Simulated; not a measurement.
A set of 12 reactions (substitution), with CCSD(T)/CBS values in kJ/mol:

| reaction | ΔE |
| --- | --- |
| `COC(N)(O)F` + `CB(O)S` → `CSB(C)O` + `NC(O)(O)F` | -36.8 |
| `CCC(C(C)=O)C(C)=O` + HBr → `CC(=O)Br` + `CCCC(C)=O` | -0.6 |
| `NC(S)C[SiH3]` + H–F → `NC(F)S` + `C[SiH3]` | 23.9 |
| `CCC(O)Cl` + `CB(O)[SeH]` → `COB(C)[SeH]` + `CC(O)Cl` | 48.9 |
| `BN(B)CC` + `[OH][Ga]([OH])[SH]` → `C[O][Ga]([OH])[SH]` + `BN(B)C` | 71.7 |
| `NC#CCO` + CH₃NH₂ → `CNCO` + `C#CN` | 12.1 |
| `C/C=[CH]\[GaH][SH]` + `[NH2][AlH2]` → `C/C=C\[NH][AlH2]` + `[SH][GaH2]` | 46.0 |
| `CCC(C(C)=O)C(C)=O` + `CCC(C)(C)O` → `CCC(C)(C)OC(C)=O` + `CCCC(C)=O` | -41.0 |
| `NC(S)C[SiH3]` + `O[SiH3]` → `NC(S)O[SiH3]` + `C[SiH3]` | 16.3 |
| `B[C](=C)[SnH3]` + `[OH][GeH3]` → `BC(=C)[O][GeH3]` + `[SnH4]` | 44.5 |
| `OC#CC[SiH3]` + H₂Se → `OC#C[SeH]` + `C[SiH3]` | 11.5 |
| `CC(F)CF` + `O=CO` → `O=COCF` + `CCF` | 36.9 |

Gas-phase electronic energies from the program, PBE0-D4/def2-TZVP geometries. CCSD(T)/CBS adds triple-zeta CCSD(T) − MP2 to the extrapolated MP2 energy (def2 sets, frozen cores). This one scheme is used for every species. Double bonds are as drawn, so ΔE can hold a change between cis and trans. Functionals use def2-TZVPP. B3LYP here is the variant with VWN-RPA as its local correlation; programs differ in this. Elements past krypton have def2 core potentials. For Br, Ga, Ge, Se, Sn outer-core shells are correlated without core-valence functions, which leaves a few kJ/mol of doubt a bond. Scalar relativity is left out up to krypton. One conformer a species, not always the lowest.

(1) Give the mean, mean absolute and largest difference (level minus CCSD(T)/CBS, kJ/mol) for: PBE-D4, r2SCAN-D4, B3LYP-D4, PBE, r2SCAN, PBE0, B3LYP, MP2/def2-TZVPP, CCSD/def2-TZVPP, CCSD(T)/def2-TZVPP, HF/def2-QZVPP, SCS-MP2/def2-QZVPP, HF/CBS(def2), CCSD/CBS(def2). (Estimate.)

The largest T1 diagnostic in the set is 0.016, for `O=CO` (customary mark 0.02).

CCSD(T)/CBS is a level of theory with its own doubt, and the functionals carry their triple-zeta basis error, so these figures describe this set and don't rank the functionals.

Answers

(1) The calculation gave: 
| level | mean | mean absolute | largest |
| --- | --- | --- | --- |
| PBE-D4 | -8.1 | 9.3 | -22.0 |
| r2SCAN-D4 | -8.3 | 9.2 | -25.0 |
| B3LYP-D4 | -8.2 | 9.5 | -20.9 |
| PBE | -10.2 | 11.6 | -29.6 |
| r2SCAN | -9.0 | 9.9 | -27.9 |
| PBE0 | -7.4 | 8.6 | -23.1 |
| B3LYP | -11.3 | 13.3 | -37.4 |
| MP2/def2-TZVPP | 0.8 | 2.7 | 6.7 |
| CCSD/def2-TZVPP | -2.1 | 3.5 | -8.1 |
| CCSD(T)/def2-TZVPP | -2.1 | 3.1 | -6.4 |
| HF/def2-QZVPP | -9.6 | 11.8 | -37.7 |
| SCS-MP2/def2-QZVPP | -0.8 | 1.8 | -5.0 |
| HF/CBS(def2) | -9.6 | 11.8 | -37.7 |
| CCSD/CBS(def2) | 0.0 | 1.0 | -3.3 |

Wall times of runs on species here (2 to 23 atoms): PBE-D4/def2-TZVPP single point (43 runs), 0.2 to 25 s each on 2 to 5 threads, plus one NVIDIA H100 GPU for 4 of the runs; r2SCAN-D4/def2-TZVPP single point (43 runs), 0.5 to 31 s each on 2 to 5 threads, plus one NVIDIA H100 GPU for 4 of the runs; PBE0-D4/def2-TZVP relaxation (43 runs), 0.76 s to 1.8 min each on 2 to 5 threads, plus one NVIDIA H100 GPU for 6 of the runs; PBE0-D4/def2-TZVP vibrational analysis (29 runs), 1.2 s to 3.6 min each on 2 to 4 threads. They ran on various AMD EPYC, Arm Neoverse and Intel Xeon processors (where recorded). Some hosts and some GPUs were shared, and the program was a development build.
